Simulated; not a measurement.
Gd(fmdH)3 (C3H9GdN6). Total charge 0; octet. Geometry PBE-D4/def2-SVP; atoms count from 1.

```xyz
19

Gd    0.000    0.000    0.000
N     0.080   -2.394   -0.142
C     0.448   -2.363   -1.423
N     0.602   -1.173   -2.004
H    -0.030   -3.334    0.242
H     0.621   -3.309   -1.995
H     0.891   -1.216   -2.983
N     0.633    0.338    2.289
C     1.825    0.828    1.947
N     2.126    0.903    0.651
H     0.466    0.300    3.296
H     2.553    1.166    2.727
H     3.049    1.293    0.454
N    -2.366    0.373    0.119
C    -2.273    1.536   -0.525
N    -1.065    1.945   -0.911
H    -3.315    0.118    0.396
H    -3.184    2.151   -0.734
H    -1.061    2.839   -1.406
```

In the def2 sets Gd takes a core potential; there is no spin–orbit coupling.

Q: Estimate the Mulliken populations from the PBE0/def2-TZVP orbitals of the program.

A: 
```csv
atom,charge (e),spin (α − β),d electrons
Gd1,1.72,7.04,10.81
N2,-0.65,0.00,–
C3,0.20,0.00,–
N4,-0.65,0.00,–
H5,0.21,0.00,–
H6,0.10,0.00,–
H7,0.21,0.00,–
N8,-0.65,0.00,–
C9,0.20,0.00,–
N10,-0.65,0.00,–
H11,0.21,0.00,–
H12,0.10,0.00,–
H13,0.21,0.00,–
N14,-0.65,0.00,–
C15,0.20,0.00,–
N16,-0.65,0.00,–
H17,0.21,0.00,–
H18,0.10,0.00,–
H19,0.21,0.00,–
```
Mulliken values depend strongly on the basis.

Q: Where does the spin sit?

A: Summed by element: Gd 7.04, N -0.03, C -0.01, H 0.00, of 7 unpaired in all. Largest on single atoms: Gd1 7.04, N8 0.00, N4 0.00.

Q: And the Mayer bond orders between heavy atoms (over 0.3)?

A: N2–C3 1.47 (1.33 Å); C3–N4 1.46 (1.33 Å); N8–C9 1.46 (1.33 Å); C9–N10 1.47 (1.33 Å); N14–C15 1.46 (1.33 Å); C15–N16 1.46 (1.33 Å).
